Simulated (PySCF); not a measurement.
All of these have the formula C7H14GeO. Level of theory: TDDFT B3LYP/def2-SVPD, vertical, gas phase, core orbitals frozen in the response in PySCF. Geometries: PBE0-D3(BJ)/def2-SVP; one conformer of each isolated species. Triplets are in the Tamm–Dancoff approximation. 'Strongest' means the level of largest summed f among the lowest 10 singlets; it needn't be the same kind of state in each. Relativistic effects are left out although some hold elements past zinc.

Task: Rank by computed lowest triplet energy, lowest first.
A. `C[C@H]1C[C@@]2(C1)C[C@@H]2[O][GeH3]`
B. `[GeH3][O][C@H]1CCCC12CC2`
C. `C1C2([C@@H]([O][GeH3])C[C@H]2C)C1`
D. `C=C(C/C=C\CC)[O][GeH3]`
E. `C#[C][GeH2][O]C[C@@H](C)CC`

Result: D (4.27 eV), E (4.96 eV), A (5.64 eV), C (5.78 eV), B (5.95 eV).

| SMILES | T1 (eV) | HOMO (eV) | first f ≥ 0.01 (nm) | f (S1) | f (strongest) | S1 mainly |
| --- | --- | --- | --- | --- | --- | --- |
| C=C(C/C=C\CC)[O][GeH3] | 4.27 | -6.34 | 227 | 0.000 | 0.08 | H→L (95%) |
| C#[C][GeH2][O]C[C@@H](C)CC | 4.96 | -7.58 | 187 | 0.002 | 0.02 | H→L (98%) |
| C[C@H]1C[C@]2(C[C@@H]2[O][GeH3])C1 | 5.64 | -6.89 | 211 | 0.011 | 0.07 | H→L (92%) |
| C[C@@H]1C[C@H]([O][GeH3])C12CC2 | 5.78 | -7.10 | 184 | 0.005 | 0.03 | H→L (92%) |
| [GeH3][O][C@H]1CCCC12CC2 | 5.95 | -7.27 | 189 | 0.004 | 0.03 | H→L (86%) |

H and L stand for HOMO and LUMO.

Time and hardware: 5 timed runs behind this (TDDFT B3LYP/def2-SVPD; inputs of 23 atoms) needed 7.6 to 13 min of wall time each (median 9.9 min), on one thread of various Arm Neoverse processors. The hosts were shared, so the times are rough.
